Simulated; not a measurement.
Reactions of `C[S][Mg][O][SiH3]`.

Program: an electronic-structure code. Geometries: PBE0-D4/def2-TZVP. ΔE: electronic, gas phase. CCSD(T)/CBS adds triple-zeta CCSD(T) − MP2 to the extrapolated MP2 energy (def2 sets, frozen cores). This one scheme is used for every species. Elements past krypton have def2 core potentials. For Ge, In, Mg outer-core shells are correlated without core-valence functions, which leaves a few kJ/mol of doubt a bond. Scalar relativity is left out up to krypton. Each species was taken in one conformer, which may not be the lowest.

(1) Order these by ΔE at CCSD(T)/CBS, lowest first. (An estimate is asked.)
A. `C[S][Mg][O][SiH3]` + `NN` → `NN[SiH3]` + `C[S][Mg][OH]`
B. `C[S][Mg][O][SiH3]` + `O[SiH](O)S` → `CS[SiH](O)O` + `[SiH3][O][Mg][SH]`
C. `C[S][Mg][O][SiH3]` + H–F → `[F][Mg][O][SiH3]` + CH₃SH
D. `C[S][Mg][O][SiH3]` + `[CH3][GeH2][SH]` → `[CH3][GeH]([SiH3])[SH]` + `C[S][Mg][OH]`
E. `C[S][Mg][O][SiH3]` + `OC#C[SiH3]` → `COC#C[SiH3]` + `[SiH3][O][Mg][SH]`
F. `C[S][Mg][O][SiH3]` + `[OH][In]([Cl])[Cl]` → `[SiH3][O][In]([Cl])[Cl]` + `C[S][Mg][OH]`
G. `C[S][Mg][O][SiH3]` + `CC(C)S` → `CC(C)S[SiH3]` + `C[S][Mg][OH]`

Largest T1 diagnostic: 0.014, for `[OH][In]([Cl])[Cl]`.

Answers

(1) C (-59.9 kJ/mol), B (-22.0 kJ/mol), E (+7.2 kJ/mol), F (+23.2 kJ/mol), G (+67.6 kJ/mol), A (+84.5 kJ/mol), D (+104.2 kJ/mol).

Wall-clock times of runs on species here: PBE0-D4/def2-TZVP vibrational analysis (15 runs), 1.2 s to 2.5 min each. They ran on 2 to 4 threads of various AMD EPYC, Arm Neoverse and Intel Xeon processors (where recorded), plus one NVIDIA H100 GPU for one of the runs. Some shared hosts and GPUs; development build.
